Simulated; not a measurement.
Values are calculated unless marked as measured or tabulated.
Species: neutral francium. Configuration: [Rn] 7s1. Level of theory: Dirac Kohn-Sham, exchange-only PBE, spin-unpolarised, spherical densities, finite nucleus; Fermi nuclear charge, rms radius 5.6951 fm (a radial shooting solver on a logarithmic mesh with Libxc functionals).

Spin-orbit splittings of the eigenvalues, e(l+1/2) - e(l-1/2), with zeta = 2 splitting/(2l+1) and mean radii in bohr:

shell,occ.,splitting (eV),zeta (eV),<r> j=l-1/2,<r> j=l+1/2
2p,6,2909,1939,0.05011,0.05966
3p,6,660.0,440.0,0.1506,0.1679
3d,10,137.6,55.03,0.1453,0.1505
4p,6,167.0,111.3,0.3495,0.3850
4d,10,31.07,12.43,0.3850,0.3960
4f,14,7.619,2.177,0.3945,0.4002
5p,6,35.78,23.85,0.7894,0.8722
5d,10,4.960,1.984,1.017,1.050
6p,6,4.503,3.002,2.065,2.376

Time and hardware: the calculation behind this took 0.25 s (wall time) on one thread (processor not recorded).
